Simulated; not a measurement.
Species: Db4+. Configuration: [Hg] 5f14 6p4 6d1 7d2 (not the ground configuration).

Calculated with a radial shooting solver on a logarithmic mesh with Libxc functionals: scalar-relativistic Kohn-Sham, r2SCAN, spin-unpolarised, spherical densities, finite nucleus; meta-GGA in the generalised Kohn-Sham scheme; Fermi nuclear charge, rms radius 5.96 fm (estimated from 0.836 A^(1/3) + 0.57 fm).

Energy parts (Ry):
| part | energy |
|---|---|
| total | -78890.8470 |
| kinetic | 99306.5976 |
| electron-nucleus | -205266.2523 |
| Hartree | 28270.9181 |
| exchange-correlation | -1202.1104 |

Orbitals (lengths in bohr, moments of r in powers of bohr; r(90%) holds 90 % of the orbital's charge):
orbital  occ.  eigenvalue (Ry)  r(90%)      <r>   <1/r>
1s          2        -11896.12  0.0208  0.01105   159.7
2s          2        -2354.354  0.0730  0.04633   37.75
2p          6        -1845.901  0.0743  0.04520   28.73
3s          2        -623.3084   0.177   0.1202   13.68
3p          6        -485.8189   0.192   0.1278   11.21
3d         10        -390.2575   0.181   0.1173   10.19
4s          2        -174.7177   0.367   0.2571   5.989
4p          6        -129.9856   0.408   0.2831   5.047
4d         10        -93.38770   0.431   0.2925   4.535
4f         14        -57.65523   0.428   0.2806   4.186
5s          2        -45.19218   0.728   0.5174   2.785
5p          6        -30.73419   0.837   0.5905   2.336
5d         10        -17.85363   0.976   0.6745   1.980
5f         14         -5.98469    1.34   0.8737   1.493
6s          2        -10.43335    1.55    1.095   1.226
6p          4         -6.75242    1.90    1.339  0.9696
6d          1         -3.61634    2.59    1.787  0.7107
7s          0         -3.31152    3.33    2.375  0.5430
7p          0         -2.42248    4.15    2.967  0.4254
7d          2         -1.61075    5.40    3.869  0.3296

The highest occupied level is 7d at -21.915 eV. The configuration is held as typed, so some empty levels lie below it. The electron density at the nucleus is 2.136e+07 e/bohr^3 (large components only). Summed over all electrons, <r^2> = 71.41 bohr^2, which gives a Langevin (diamagnetic) susceptibility term of -56.6 x 10^-6 cm^3/mol.

Timing: the run behind this took 0.21 s of wall time on one thread (processor not recorded).
